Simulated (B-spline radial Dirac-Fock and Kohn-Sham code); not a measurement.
X-ray emission lines of Hs¹⁰⁺

System: Hs¹⁰⁺, configuration [Rn] 5f12 (tabulated as the ground configuration, which this calculation does not bear out).

The run's input, task.json:

```json
{"items": [{
  "Z": 108,
  "q": 10,
  "cfg": [[1, 0, 2], [2, 0, 2], [2, 1, 6], [3, 0, 2], [3, 1, 6], [3, 2, 10], [4, 0, 2], [4, 1, 6], [4, 2, 10], [4, 3, 14], [5, 0, 2], [5, 1, 6], [5, 2, 10], [5, 3, 12], [6, 0, 2], [6, 1, 6]],
  "A": 269,
  "rrms": 5.9666,
  "do": ["binding"]
}]}
```

Run with: `python xray_run.py task.json out`

Model: ΔSCF Dirac-Fock with Breit, self-energy and vacuum polarisation, finite nucleus, configuration average. Program: a B-spline atomic structure program. A line energy is the difference of two single-hole energies; the list is a selection of electric-dipole transitions between resolved j subshells. The model has no electron correlation.

```tsv
line	energy (eV)	wavelength (Å)
K-P3	173016.9	0.071660
K-P2	172978.0	0.071676
K-O3	172638.0	0.071817
K-O2	172474.4	0.071886
Kβ2' (K-N3)	171227.2	0.072409
Kβ2'' (K-N2)	170631.9	0.072662
Kβ1 (K-M3)	166329.3	0.074541
Kβ3 (K-M2)	164224.7	0.075497
Kα1 (K-L3)	148039.7	0.083751
Kα2 (K-L2)	139322.5	0.088991
L1-P3	34752.3	0.35677
L1-P2	34713.4	0.35717
Lγ4 (L1-O3)	34373.4	0.36070
L1-O2	34209.8	0.36242
L2-P1	33615.1	0.36884
Lγ6 (L2-O4)	33468.5	0.37045
L2-O1	33048.4	0.37516
Lγ3 (L1-N3)	32962.6	0.37614
Lγ2 (L1-N2)	32367.3	0.38305
Lγ1 (L2-N4)	32266.8	0.38425
```
